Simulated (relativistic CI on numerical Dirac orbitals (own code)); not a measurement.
# Mt4+ (6d5) in a crystal field

Calculated by Dirac-Coulomb-Breit CI, KLI orbitals optimised for each configuration, model QED (radiative potential, 1s self-energy scaled to tabulated hydrogen-like ionisation energies), valence Slater integrals scaled by 0.7, one configuration in a parametric crystal field (own radial code).

Field parameters in Wybourne normalisation: D4h B²₀ = −7Ds, B⁴₀ = 21(Dq − Dt), B⁴₄ = 21√(5/14) Dq; Oh B⁴₀ = 21Dq, B⁴₄ = √(5/14) B⁴₀; Td as Oh with Dq negative (B⁴₀ = 21Dq, B⁴₄ = √(5/14) B⁴₀). The field is a parameter set, without covalency.

S and J are read from ⟨S²⟩ = S(S + 1) and ⟨J²⟩ = J(J + 1) of each level; they are not fictitious spins.

Oh, 10Dq = 33150 cm⁻¹, the lowest 10 levels:

```
E (cm⁻¹)  Degeneracy  Irrep     S     J
     0.0           2     Γ7  0.74  3.89
   15006           4     Γ8  0.75  4.19
   24543           4     Γ8  1.38  3.46
   32659           2     Γ7  1.61  3.51
   34346           4     Γ8  1.45  3.42
   36362           2     Γ6  1.44  3.34
   37783           4     Γ8  1.07  4.52
   38503           2     Γ7  1.12  4.00
   39464           4     Γ8  1.16  4.05
   39659           2     Γ6  1.36  3.55
```

Principal g values of the ground doublet: 2.14, 2.14, 2.14.

Oh, 10Dq = 32250 cm⁻¹, the lowest 10 levels:

| E (cm⁻¹) | Degeneracy | Irrep | S | J |
| --- | --- | --- | --- | --- |
| 0.0 | 2 | Γ7 | 0.75 | 3.87 |
| 15039 | 4 | Γ8 | 0.77 | 4.19 |
| 23751 | 4 | Γ8 | 1.38 | 3.45 |
| 31868 | 2 | Γ7 | 1.62 | 3.50 |
| 33612 | 4 | Γ8 | 1.45 | 3.41 |
| 35648 | 2 | Γ6 | 1.44 | 3.34 |
| 37012 | 4 | Γ8 | 1.07 | 4.52 |
| 37756 | 2 | Γ7 | 1.12 | 4.01 |
| 38742 | 4 | Γ8 | 1.16 | 4.06 |
| 38954 | 2 | Γ6 | 1.36 | 3.55 |

Principal g values of the ground doublet: 2.14, 2.14, 2.14.

D4h, 10Dq = 23050, Ds = 2380, Dt = -620 cm⁻¹, the lowest 16 levels:

| E (cm⁻¹) | Degeneracy | Irrep | S | J |
| --- | --- | --- | --- | --- |
| 0.0 | 2 | Γ7 | 0.81 | 3.75 |
| 14659 | 2 | Γ7 | 0.95 | 3.99 |
| 16005 | 2 | Γ6 | 1.37 | 3.47 |
| 19912 | 2 | Γ7 | 1.30 | 3.54 |
| 20463 | 2 | Γ6 | 0.93 | 3.80 |
| 26350 | 2 | Γ6 | 1.41 | 3.62 |
| 26992 | 2 | Γ7 | 1.56 | 3.46 |
| 29878 | 2 | Γ7 | 1.42 | 3.90 |
| 30640 | 2 | Γ6 | 1.22 | 4.05 |
| 31578 | 2 | Γ7 | 1.24 | 3.87 |
| 32676 | 2 | Γ6 | 1.18 | 3.09 |
| 32904 | 2 | Γ7 | 1.28 | 3.71 |
| 34419 | 2 | Γ6 | 0.93 | 4.06 |
| 34556 | 2 | Γ7 | 0.96 | 4.72 |
| 35765 | 2 | Γ7 | 0.94 | 4.10 |
| 36263 | 2 | Γ6 | 1.03 | 4.30 |

Principal g values of the ground doublet: 1.13, 2.49, 2.49.

Td, 10Dq = -15600 cm⁻¹, the lowest 10 levels:

```tsv
E (cm⁻¹)	Degeneracy	Irrep	S	J
0.0	4	Γ8	1.22	3.08
4639	2	Γ7	1.59	3.22
14123	4	Γ8	1.83	2.87
18131	2	Γ7	1.49	3.76
19344	2	Γ6	1.38	3.32
20574	4	Γ8	1.34	3.72
22079	4	Γ8	1.14	4.18
22355	2	Γ7	1.50	3.10
22768	2	Γ6	0.92	5.20
24802	4	Γ8	1.12	4.27
```

Levels of this model without a field, named by their leading LS term (the scale mimics covalency, so terms lie below those of the real free ion): ⁶S5/2 0, ⁶S5/2 12519, ⁴G7/2 20224, ⁴D3/2 20841, ⁴G11/2 21660, ⁴G9/2 23809, ⁴D5/2 24703, ⁴P1/2 25859 cm⁻¹.
